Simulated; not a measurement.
```yaml
crystal:
  periodic: [false, false, false]
  atoms:
    - {symbol: W, position_ang: [-0.215636, -0.229394, -0.313501]}
    - {symbol: S, position_ang: [-0.205133, -0.182946, 2.342136]}
    - {symbol: C, position_ang: [0.927565, 1.006096, 2.715753]}
    - {symbol: N, position_ang: [1.716058, 1.834817, 3.028432]}
    - {symbol: C, position_ang: [-0.234047, -0.277987, -2.301877]}
    - {symbol: O, position_ang: [-0.238958, -0.300578, -3.479035]}
    - {symbol: C, position_ang: [1.850822, -0.230016, -0.263332]}
    - {symbol: O, position_ang: [3.014026, -0.246092, -0.234478]}
    - {symbol: C, position_ang: [-2.269377, -0.237249, -0.254184]}
    - {symbol: O, position_ang: [-3.436737, -0.244816, -0.224675]}
    - {symbol: C, position_ang: [-0.225329, 1.837977, -0.301195]}
    - {symbol: O, position_ang: [-0.246273, 3.001331, -0.297410]}
    - {symbol: C, position_ang: [-0.216704, -2.282002, -0.228943]}
    - {symbol: O, position_ang: [-0.220269, -3.449130, -0.187680]}
basis:
  gaussian: {orbitals: def2-SVP}
magnetization: {spin_polarized: true, initial_magnetization: 1}
hamiltonian: {xc: {name: BHLYP}, dispersion: d3bj}
scf: {omitted_lower_state_checks: [starts]}
```

```sh
$ dft run in.yaml --threads 4 --pin off --events-out ev --progress --plain --max-ram 6963MiB
```

Output, abridged:

```
Functional definition: BHLYP
2125 factors; integrals over basis functions are off by at most 1.3e-3 eV
mean field evaluation 1: about -30565.3923 eV, gradient 5.3e1 eV
mean field evaluation 2: about -30529.6097 eV, gradient 1.1e2 eV
mean field evaluation 4: about -30575.9608 eV, gradient 1.0e1 eV
mean field evaluation 8: about -30577.7350 eV, gradient 2.3e0 eV
mean field evaluation 16: about -30577.7649 eV, gradient 4.0e-2 eV
mean field evaluation 32: about -30577.7649 eV, gradient 1.0e-4 eV
mean field -30577.76494079 eV, -1123.7121352205 hartree, gradient 1.2e-5 eV, S^2 0.764048; 0 other end points of the search recorded, 0 dependent functions left out
reference -30577.76516552 eV, -1123.7121434791 hartree; 57, 56 occupied and 161, 162 virtual orbitals, 2125 factors
Total energy: -30578.79758880 eV, -1123.7500843348 hartree
Checks for a lower state left out: starts
```

Hardware: 4 threads of Arm Neoverse V1 on a shared host. Wall time 30 s, peak host memory 1.2 GiB.

In the def2 sets W takes a core potential; there is no spin–orbit coupling.
